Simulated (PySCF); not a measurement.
Species: C₆H₈O.
Numbering: `[OH:1][CH2:2][CH:3]1[CH:4]=[CH:5][CH:6]=[CH:7]1` (hydrogens: H8 on O1; H9, H10 on C2; H11 on C3; H12 on C4; H13 on C5; H14 on C6; H15 on C7)

The same species was optimised twice, with GFN2-xTB and with PBE0-D3(BJ)/def2-SVP (PySCF), and the same property calculations (PySCF, gas phase) were run on both structures.

```csv
coordinate,GFN2-xTB,PBE0-D3(BJ)/def2-SVP,change
C5–C6 (Å),1.451,1.466,+0.015
C6=C7 (Å),1.338,1.350,+0.012
C4=C5 (Å),1.338,1.348,+0.010
O1–C2 (Å),1.402,1.394,-0.008
C2–C3 (Å),1.540,1.535,-0.005
C3–C7 (Å),1.500,1.503,+0.003
C3–C4 (Å),1.499,1.500,+0.001
C2–C3–C4 (°),113.2,114.1,+0.9
C4–C3–C7 (°),102.2,103.0,+0.8
O1–C2–C3 (°),113.2,112.7,-0.5
C3–C7–C6 (°),109.6,109.3,-0.3
C4–C5–C6 (°),109.3,109.0,-0.3
C3–C4–C5 (°),109.6,109.5,-0.1
C5–C6–C7 (°),109.3,109.2,-0.1
C2–C3–C7 (°),112.9,112.9,0.0
O1–C2–C3–C4 (°),55,55,0
```

Rotational constants: A = 4936, B = 2275, C = 2098 MHz (GFN2-xTB) against A = 4917, B = 2267, C = 2078 MHz (PBE0-D3(BJ)/def2-SVP).

On the GFN2-xTB structure: lowest singlet, TDDFT (eV) 4.81 [B3LYP/def2-SVPD]; lowest triplet, Tamm–Dancoff (eV) 3.03 [B3LYP/def2-SVPD]; isotropic polarisability (au) 71.7 [B3LYP/def2-SVPD]; HOMO (eV) -6.35 [B3LYP/def2-SVPD]; LUMO (eV) -1.10 [B3LYP/def2-SVPD]; dipole (D) 1.59 [B3LYP/def2-SVPD]; HOMO (eV) -6.55 [PBE0/pcSseg-1]; LUMO (eV) -0.83 [PBE0/pcSseg-1]; dipole (D) 1.48 [PBE0/pcSseg-1]; GIAO shielding of O1 (ppm) 312.0 [PBE0/pcSseg-1]; GIAO shielding of C2 (ppm) 121.3 [PBE0/pcSseg-1]; GIAO shielding of C3 (ppm) 124.4 [PBE0/pcSseg-1]; GIAO shielding of C4/C7 (mean) (ppm) 41.0 [PBE0/pcSseg-1]; GIAO shielding of C5/C6 (mean) (ppm) 45.2 [PBE0/pcSseg-1].

What do these properties become on the PBE0-D3(BJ)/def2-SVP structure?

| property | level | on GFN2-xTB | on PBE0-D3(BJ)/def2-SVP | change |
| --- | --- | --- | --- | --- |
| lowest singlet, TDDFT (eV) | B3LYP/def2-SVPD | 4.81 | 4.78 | -0.03 |
| lowest triplet, Tamm–Dancoff (eV) | B3LYP/def2-SVPD | 3.03 | 3.00 | -0.03 |
| isotropic polarisability (au) | B3LYP/def2-SVPD | 71.7 | 72.8 | +1.1 |
| HOMO (eV) | B3LYP/def2-SVPD | -6.35 | -6.39 | -0.04 |
| LUMO (eV) | B3LYP/def2-SVPD | -1.10 | -1.17 | -0.07 |
| dipole (D) | B3LYP/def2-SVPD | 1.59 | 1.67 | +0.08 |
| energy, GFN2-xTB geometry as zero (kcal/mol) | B3LYP/def2-SVPD | 0.0 | -0.9 | -0.9 |
| HOMO (eV) | PBE0/pcSseg-1 | -6.55 | -6.59 | -0.04 |
| LUMO (eV) | PBE0/pcSseg-1 | -0.83 | -0.90 | -0.07 |
| dipole (D) | PBE0/pcSseg-1 | 1.48 | 1.55 | +0.07 |
| energy, GFN2-xTB geometry as zero (kcal/mol) | PBE0/pcSseg-1 | 0.0 | -0.4 | -0.4 |
| GIAO shielding of O1 (ppm) | PBE0/pcSseg-1 | 312.0 | 313.3 | +1.3 |
| GIAO shielding of C2 (ppm) | PBE0/pcSseg-1 | 121.3 | 121.6 | +0.3 |
| GIAO shielding of C3 (ppm) | PBE0/pcSseg-1 | 124.4 | 123.6 | -0.8 |
| GIAO shielding of C4/C7 (mean) (ppm) | PBE0/pcSseg-1 | 41.0 | 38.5 | -2.5 |
| GIAO shielding of C5/C6 (mean) (ppm) | PBE0/pcSseg-1 | 45.2 | 41.6 | -3.6 |

The heavy atoms differ by 0.012 Å rms after alignment. Among bonds between heavy atoms C5–C6 changes most (+0.015 Å). Changes are differences of the printed values. Neither structure is proved a minimum here.

The values belong to the conformer `[OH:1][CH2:2][CH:3]1[CH:4]=[CH:5][CH:6]=[CH:7]1`: O1–C2–C3–C4 55°, H–O1–C2–C3 42°.

Wall-clock times with 15 atoms in the input: PBE0/pcSseg-1 NMR shielding (2 runs), 16 s each; PBE0-D3(BJ)/def2-SVP geometry optimisation, 36 s; TDDFT B3LYP/def2-SVPD (2 runs), 29 to 60 s each. They ran on one thread (processor not recorded). This isn't a like-for-like benchmark.
